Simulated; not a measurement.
Species: Rf I. Configuration: [Rn] 5f14 6d1 7s2 7p1 (not the ground configuration).

All-electron calculation, scalar-relativistic Kohn-Sham, r2SCAN, spin-polarised, spherical densities, finite nucleus; open shells are filled with parallel spins first (spin-orbit coupling, left out, can overturn this in heavy ions); meta-GGA in the generalised Kohn-Sham scheme; Fermi nuclear charge, rms radius 5.95 fm (estimated from 0.836 A^(1/3) + 0.57 fm). Program: a radial shooting solver on a logarithmic mesh with Libxc functionals.

Energy parts (eV):
| part | energy |
|---|---|
| total | -1046701.83 |
| kinetic | 1309244.43 |
| electron-nucleus | -2721413.90 |
| Hartree | 381589.09 |
| exchange-correlation | -16121.46 |

Orbitals (lengths in bohr, moments of r in powers of bohr; <r^-3> diverges for s and p1/2):
orbital  occ.  eigenvalue (eV)      <r>  <r^-3>
1s up       1        -157811.6  0.01124       -
1s down     1        -157811.6  0.01124       -
2s up       1        -31055.12  0.04711       -
2s down     1        -31055.10  0.04711       -
2p up       3        -24467.14  0.04576   81720
2p down     3        -24467.12  0.04576   81720
3s down     1        -8157.986   0.1221       -
3s up       1        -8157.984   0.1221       -
3p down     3        -6373.208   0.1294   20870
3p up       3        -6373.206   0.1294   20870
3d up       5        -5109.806   0.1187    2027
3d down     5        -5109.796   0.1187    2027
4s up       1        -2234.642   0.2614       -
4s down     1        -2234.629   0.2614       -
4p up       3        -1653.619   0.2872    5852
4p down     3        -1653.609   0.2872    5852
4d up       5        -1169.703   0.2967   530.7
4d down     5        -1169.689   0.2967   530.7
4f up       7        -693.9327   0.2851   123.2
4f down     7        -693.9195   0.2851   123.2
5s up       1        -532.4177   0.5272       -
5s down     1        -532.3725   0.5272       -
5p up       3        -345.1488   0.6008    1540
5p down     3        -345.1199   0.6009    1539
5d up       5        -175.7859   0.6887   119.6
5d down     5        -175.7662   0.6886   119.6
6s up       1         -81.7889    1.145       -
6s down     1         -81.5804    1.143       -
6p up       3         -37.4248    1.454   241.1
6p down     3         -36.9390    1.447   244.2
5f up       7         -20.8961   0.9393   16.39
5f down     7         -20.7729   0.9355   16.47
7s up       1          -7.8629    3.214       -
7s down     1          -6.8740    3.175       -
6d up       1          -4.3209    2.594   6.813
6d down     0          -3.3533    2.513   7.246
7p up       1          -2.3857    4.718   16.36
7p down     0          -0.9934    4.379   19.79

The highest occupied level is 7p up at -2.386 eV. The configuration is held as typed, so some empty levels lie below it. The electron density at the nucleus is 1.95e+07 e/bohr^3 (large components only). The density falls to 0.001 e/bohr^3 at r = 5.27 bohr. The spin density at the nucleus is -37.23 e/bohr^3 (1s -0.41, 2s -1.18, 3s 1.13, 4s 1.34, 5s 1.13, 6s -28.14, 7s -11.09). Summed over all electrons, <r^2> = 100.4 bohr^2, which gives a Langevin (diamagnetic) susceptibility term of -79.5 x 10^-6 cm^3/mol.

Run time: the calculation behind this took 0.48 s (wall time) on one thread of Arm Neoverse N1. The host was shared with other jobs.
